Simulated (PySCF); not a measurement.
An unknown is described by computed data only.

Formula: C5H9FO.

* UV, strongest line: among the 10 lowest singlet transitions: S7 at 9.05 eV (137 nm, f = 0.130) [TDDFT PBE0/def2-SVPD]
* Triplet: lowest triplet excitation (Tamm–Dancoff): 5.33 eV [TDA PBE0/def2-SVPD]
* Valence photoelectron: vertical ionisation energy: 10.91 eV [ΔSCF PBE0/def2-SVPD]
* NMR, other nuclei: isotropic shieldings of nuclei other than C and H, by class: -103 (1 O), 157 (1 F) ppm [GIAO B97-2/pcSseg-1]
* 13C NMR: chemical shifts (computed TMS as zero) by class: 172.6 (1 C), 38.7 (1 C), 27.6 (3 C) ppm [GIAO B97-2/pcSseg-1]
* Couplings: largest of the computed one-bond spin–spin couplings (means over like bonds): 19F–13C -437.3, 13C–1H +135.4 (×9), 13C–13C +61.5, 13C–13C +35.6 (×3), 17O–13C +27.2 Hz [B3LYP/pcJ-1, spin–dipole term left out for some pairs]
* Rotational structure: rotational constants A, B, C: 3.304, 2.390, 1.994 GHz [PBE0-D3(BJ)/def2-SVP]
* UV, first state: lowest singlet excitation: 5.97 eV (208 nm, f = 0.003) [TDDFT PBE0/def2-SVPD]

Gas-phase values; electronic properties from PySCF, density fitting. Levels stand in brackets. Isolated species at its PBE0-D3(BJ)/def2-SVP geometry, gas phase. Each NMR value is the plain mean over a class of atoms that symmetry, rotation or inversion makes alike.

Task: What is the compound? Reason from the data.

Result: Numbering: `[CH3:1][C:2]([CH3:3])([CH3:4])[C:5](=[O:6])[F:7]`. Its formula, C5H9FO, gives 1 degree of unsaturation: 0 rings and 1 π bond in the structure found. 5 carbons fall into 3 classes; from least to most shielded: acyl halide carbon [C5] (172.6 ppm), sp3 carbon next to a carbonyl [C2] (38.7 ppm), methyl carbon [C1/C3/C4] (27.6 ppm, 3 C). The other shieldings belong to: -103 ppm, carbonyl oxygen [O6]; 157 ppm, acyl fluorine [F7]. The couplings run between: -437.3 Hz, acyl fluorine [F7] and acyl halide carbon [C5]; +135.4 Hz, methyl carbon [C1] and its hydrogen (with 8 like pairs); +61.5 Hz, sp3 carbon next to a carbonyl [C2] and acyl halide carbon [C5]; +35.6 Hz, methyl carbon [C1] and sp3 carbon next to a carbonyl [C2] (with 2 like pairs); +27.2 Hz, carbonyl oxygen [O6] and acyl halide carbon [C5]. S1 is mainly HOMO→LUMO (weight 0.96); the largest Löwdin shares of the orbital it empties are 0.58 on the carbonyl oxygen, 0.10 on the acyl halide carbon, 0.10 on the sp3 carbon next to a carbonyl and 0.09 on the acyl fluorine, of the orbital it fills 0.39 on the acyl halide carbon, 0.33 on the carbonyl oxygen, 0.10 on the acyl fluorine and 0.05 on the sp3 carbon next to a carbonyl. The optimised geometry has point group Cs and is an asymmetric top. Structure: pivaloyl fluoride (`C(C)(C(F)=O)(C)C`). Computed isomers that give other values at the same levels: `C=CCO[C@@H](C)F` (lowest singlet excitation: 6.98 eV (178 nm, f = 0.113)); `F[C@H]1CCCCO1` (rotational constant A: 3.794 GHz; this holds for the one conformer computed). The assignments are read from this structure; whether some other isomer fits the data as well wasn't checked.

Shape of the structure used: `[CH3:1][C:2]([CH3:3])([CH3:4])[C:5](=[O:6])[F:7]`: C1–C2–C5–O6 1°.

Wall time of the runs with 16 atoms in the input: B97-2/pcSseg-1 NMR shielding, 16 s; B3LYP/pcJ-1 indirect spin-spin coupling, 60 s; PBE0-D3(BJ)/def2-SVP geometry optimisation (2 runs), 70 to 75 s each; TDDFT PBE0/def2-SVPD (2 runs), 33 s to 2.2 min each. They ran on one thread of Arm Neoverse V1 or Arm Neoverse V2 (where recorded). The times give a sense of scale, and aren't a controlled comparison. Some hosts were shared with other jobs.
